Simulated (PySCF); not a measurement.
HAt and its ions

RHF; PySCF, scalar-relativistic core potentials, basis sets H cc-pVDZ, At cc-pVDZ-PP with ECP60. Neutral (RHF): singlet (closed shell), Re = 1.691 Å, ωe = 2282 cm⁻¹, De = 1.91 eV, HOMO -9.88 eV, LUMO 2.38 eV.

HAt⁺ (UHF): doublet (π ↑), Re = 1.704 Å, ωe = 2221 cm⁻¹. The energies at the minima are -261.92318 hartree for HAt and -261.58571 for HAt⁺.

Q: Work out the adiabatic ionisation energy, without and with harmonic zero-point energies (1 hartree = 27.2114 eV, 1 eV = 8065.5 cm⁻¹), and the change of the bond length.

A: At HF: 0.33747 hartree = 9.183 eV between the minima; the zero-point term (2221.0 − 2282.0)/2 cm⁻¹ = -0.004 eV makes it 9.179 eV. Re changes by +1.3 pm against the neutral. Minus the HOMO energy is 9.88 eV, +0.70 eV from the value between the minima; Hartree–Fock orbital energies leave out relaxation and correlation. The electron leaves a π orbital, which is non-bonding in a hydride.

Spin–orbit coupling is left out, which matters for elements this heavy, above all for dissociation energies. Where the molecule has an RHF reference, its open-shell atoms are computed with UHF. Hartree–Fock leaves out correlation, which carries a large part of most bond energies and some tenths to 1 eV of ionisation energies. States were picked by a PBE0 search and need not be the measured ground states.

Neutral and ion stand on different kinds of reference determinant, which adds to the error of the difference.
